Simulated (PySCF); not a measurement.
HfCpH3, `[H][Hf+]1234([H])([H])<-[cH]5[cH]->1[cH]->2[cH-]->3[cH]->45` (singlet state). Method: PBE0-D3(BJ)/def2-SVP geometry optimisation, gas phase, def2 core potentials past Kr in PySCF.

```
atom  x, y, z in Å
Hf1   -0.0319   -0.0010   -1.4284
C2    -1.1828   -0.0857    0.7797
C3    -0.4352    1.1172    0.7680
C4     0.9376    0.7674    0.7272
C5     1.0354   -0.6451    0.7222
C6    -0.2788   -1.1750    0.7569
H7    -2.2702   -0.1623    0.7792
H8    -0.8420    2.1265    0.7813
H9     1.7759    1.4624    0.6858
H10    1.9602   -1.2194    0.6831
H11   -0.5489   -2.2297    0.7580
H12    1.7234   -0.0160   -2.0533
H13   -0.9199    1.5503   -1.9480
H14   -0.9421   -1.5333   -1.9684
```

(1) Work out the bond lengths Hf1–C4, Hf1–H13, C4–C5, C5–C6, C6–H11 in bohr.

(2) What is the repulsion energy of the bare nuclei, Σ ZA·ZB/RAB?

(3) How far apart are these pairs, which share no bond: C2···H11, C4···H8, C5···H11, H11···H13?

(4) Give the dihedral angles Hf1–C2–C6–C5, H13–Hf1–C6–H11, H12–Hf1–C5–H10.

(5) Where is the centre of mass (commonest isotopes), and what is the radius of gyration?

(6) Write the matrix of distances between heavy atoms (Å, lower triangle).

## Answers

(1) For Hf1–C4 the difference vector is (0.9695, 0.7684, 2.1556) Å, of length 2.4854 Å. 1 bohr = 0.529177 Å. Hf1–C4 4.697; Hf1–H13 3.518; C4–C5 2.676; C5–C6 2.679; C6–H11 2.057 bohr.

(2) 745.99 Eh over 91 pairs, with full nuclear charges and distances in bohr; the largest single term is 91.98 Eh (Hf1 with C4, or a pair equal to it).

(3) C2···H11 2.236 Å (2 bonds apart); C4···H8 2.240 Å (2 bonds apart); C5···H11 2.241 Å (2 bonds apart); H11···H13 4.664 Å (3 bonds apart).

(4) Hf1–C2–C6–C5 66° (synclinal); H13–Hf1–C6–H11 125° (anticlinal); H12–Hf1–C5–H10 -30°. Dihedral signs follow IUPAC: positive where, seen along the central bond, the front bond turns clockwise onto the rear one.

(5) Mass 248.009 u; centre at (-0.020, -0.002, -0.864) Å; Rg = √(Σ m r²/M) = 1.194 Å. As Ia + Ib + Ic = 2 Σ m r², the three principal moments sum to 707.6 u·Å².

(6) 
```
Hf1   0.000
C2    2.491  0.000
C3    2.497  1.416  0.000
C4    2.485  2.286  1.417  0.000
C5    2.486  2.288  2.296  1.416  0.000
C6    2.493  1.416  2.298  2.292  1.417  0.000
```

No frequency check.

Timing: the PBE0-D3(BJ)/def2-SVP geometry optimisation behind this (14 atoms in its input) needed 2.8 min of wall time on one thread of Arm Neoverse V1, with a peak memory of 0.56 GiB. The host was shared with other jobs.
